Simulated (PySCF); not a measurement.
Isomers of C6H10O2S, mass 146.040 u with the commonest isotopes. Theory: PBE0/pcSseg-1 in PySCF (dipole) on a GFN2-xTB geometry, gas phase. One conformer each, none proved a minimum here; rigid rotors.

Question: Order these by rotational constant A, smallest first.
A. `[CH3:1][CH2:2][C@@H:3]1[CH2:4][CH:5]=[CH:6][S:7]1(=[O:8])=[O:9]` with C1–C2–C3–C4 -176°, C2–C3–C4–C5 -141°, C3–C4–C5–C6 14°, C5–C6–S7–O8 101°, C2–C3–S7–C6 143°
B. `O=S1(=O)[C@H]2CC[C@@H]1CC2`
C. `[O:1]=[CH:2][C@H:3]1[CH2:4][CH2:5][S@@:6](=[O:7])[CH2:8][CH2:9]1` with O1–C2–C3–C4 -136°, C2–C3–C4–C5 -173°, C3–C4–C5–S6 -67°, C4–C5–S6–O7 -46°, C5–S6–C8–C9 -61°
D. `[CH3:1][S:2][C@@H:3]1[CH2:4][CH2:5][CH2:6][C:7](=[O:8])[O:9]1` with C1–S2–C3–C4 -175°, S2–C3–C4–C5 -165°, C3–C4–C5–C6 63°, C4–C5–C6–C7 -50°, C5–C6–C7–O8 -161°
E. `[CH2:1]=[CH:2][CH2:3][S:4](=[O:5])(=[O:6])[CH2:7][CH:8]=[CH2:9]` with C1–C2–C3–S4 -111°, C2–C3–S4–O5 175°, C3–S4–C7–C8 -179°, S4–C7–C8–C9 -106°
F. `[CH3:1][CH2:2][C@@H:3]1[CH:4]=[CH:5][S:6](=[O:7])(=[O:8])[CH2:9]1` with C1–C2–C3–C4 55°, C2–C3–C4–C5 -111°, C4–C5–S6–O7 107°, C5–S6–C9–C3 14°, C2–C3–C9–S6 106°

Answer: A (2037 MHz), B (2166 MHz), E (2211 MHz), D (2301 MHz), F (2572 MHz), C (2824 MHz).

Question: Order these by radius of gyration √(Σ m r²/M), largest first.
A. `[CH2:1]=[CH:2][CH2:3][S:4](=[O:5])(=[O:6])[CH2:7][CH:8]=[CH2:9]` with C1–C2–C3–S4 -111°, C2–C3–S4–O5 175°, C3–S4–C7–C8 -179°, S4–C7–C8–C9 -106°
B. `[CH3:1][CH2:2][O:3][C@@H:4]1[CH2:5][C:6](=[O:7])[CH2:8][S:9]1` with C1–C2–O3–C4 78°, C2–O3–C4–C5 -174°, O3–C4–C5–C6 -82°, C4–C5–C6–O7 160°, C5–C6–C8–S9 -7°, C6–C8–S9–C4 25°
C. `[CH2:1]=[C:2]([CH3:3])[C:4](=[CH2:5])[S:6]([CH3:7])(=[O:8])=[O:9]` with C1–C2–C4–C5 -161°, C2–C4–S6–C7 62°
D. `[CH3:1][CH2:2][C@@H:3]1[CH:4]=[CH:5][S:6](=[O:7])(=[O:8])[CH2:9]1` with C1–C2–C3–C4 55°, C2–C3–C4–C5 -111°, C4–C5–S6–O7 107°, C5–S6–C9–C3 14°, C2–C3–C9–S6 106°
E. `[CH3:1][CH2:2][C@@H:3]1[CH2:4][CH:5]=[CH:6][S:7]1(=[O:8])=[O:9]` with C1–C2–C3–C4 -176°, C2–C3–C4–C5 -141°, C3–C4–C5–C6 14°, C5–C6–S7–O8 101°, C2–C3–S7–C6 143°
F. `O=S1(=O)[C@H]2CC[C@@H]1CC2`

Answer: B (2.211 Å), A (2.161 Å), C (2.028 Å), D (1.945 Å), E (1.917 Å), F (1.738 Å).

Question: Order these by dipole moment, smallest first.
A. `[CH2:1]=[CH:2][CH2:3][S:4](=[O:5])(=[O:6])[CH2:7][CH:8]=[CH2:9]` with C1–C2–C3–S4 -111°, C2–C3–S4–O5 175°, C3–S4–C7–C8 -179°, S4–C7–C8–C9 -106°
B. `[CH3:1][S:2][C@@H:3]1[CH2:4][CH2:5][CH2:6][C:7](=[O:8])[O:9]1` with C1–S2–C3–C4 -175°, S2–C3–C4–C5 -165°, C3–C4–C5–C6 63°, C4–C5–C6–C7 -50°, C5–C6–C7–O8 -161°
C. `[O:1]=[CH:2][C@H:3]1[CH2:4][CH2:5][S@@:6](=[O:7])[CH2:8][CH2:9]1` with O1–C2–C3–C4 -136°, C2–C3–C4–C5 -173°, C3–C4–C5–S6 -67°, C4–C5–S6–O7 -46°, C5–S6–C8–C9 -61°
D. `[CH2:1]=[C:2]([CH3:3])[C:4](=[CH2:5])[S:6]([CH3:7])(=[O:8])=[O:9]` with C1–C2–C4–C5 -161°, C2–C4–S6–C7 62°
E. `[CH3:1][CH2:2][O:3][C@@H:4]1[CH2:5][C:6](=[O:7])[CH2:8][S:9]1` with C1–C2–O3–C4 78°, C2–O3–C4–C5 -174°, O3–C4–C5–C6 -82°, C4–C5–C6–O7 160°, C5–C6–C8–S9 -7°, C6–C8–S9–C4 25°
F. `[CH3:1][CH2:2][C@@H:3]1[CH:4]=[CH:5][S:6](=[O:7])(=[O:8])[CH2:9]1` with C1–C2–C3–C4 55°, C2–C3–C4–C5 -111°, C4–C5–S6–O7 107°, C5–S6–C9–C3 14°, C2–C3–C9–S6 106°
G. `O=S1(=O)[C@H]2CC[C@@H]1CC2`

Answer: E (2.87 D), B (3.82 D), A (4.36 D), C (4.60 D), D (4.93 D), G (5.15 D), F (5.40 D).

```tsv
SMILES	point group	Ia (u·Å²)	Ib (u·Å²)	Ic (u·Å²)	κ	μa (D)	μb (D)	μc (D)
CC[C@@H]1C=CS(=O)(=O)C1	C1	196.47	434.99	473.01	-0.88	4.73	2.60	0.13
O=S1(=O)[C@H]2CC[C@@H]1CC2	C2v	233.33	293.31	355.40	-0.19	5.15	0.00	0.00
C=CCS(=O)(=O)CC=C	C1	228.57	518.65	616.98	-0.78	1.88	3.73	1.27
O=C[C@H]1CC[S@@](=O)CC1	C1	178.98	552.90	609.59	-0.91	0.45	2.14	4.05
CCO[C@@H]1CC(=O)CS1	C1	193.95	567.44	666.09	-0.86	2.68	0.60	0.84
CC[C@@H]1CC=CS1(=O)=O	C1	248.14	346.02	479.32	-0.17	1.43	4.90	0.68
CS[C@@H]1CCCC(=O)O1	C1	219.65	500.63	668.33	-0.67	0.22	3.58	1.34
CC[C@H]1C=CCS1(=O)=O	C1	244.44	346.98	476.95	-0.21	1.33	4.08	1.13
C=C(C)C(=C)S(C)(=O)=O	C1	220.88	445.56	534.30	-0.72	3.85	0.09	3.07
```

Time and hardware: 9 timed runs behind this (PBE0/pcSseg-1 NMR shielding; inputs of 19 atoms) took 30 to 73 s of wall time each (median 39 s), on one thread of various Arm Neoverse and Intel Xeon processors (where recorded). Some hosts were shared, so the times are rough.
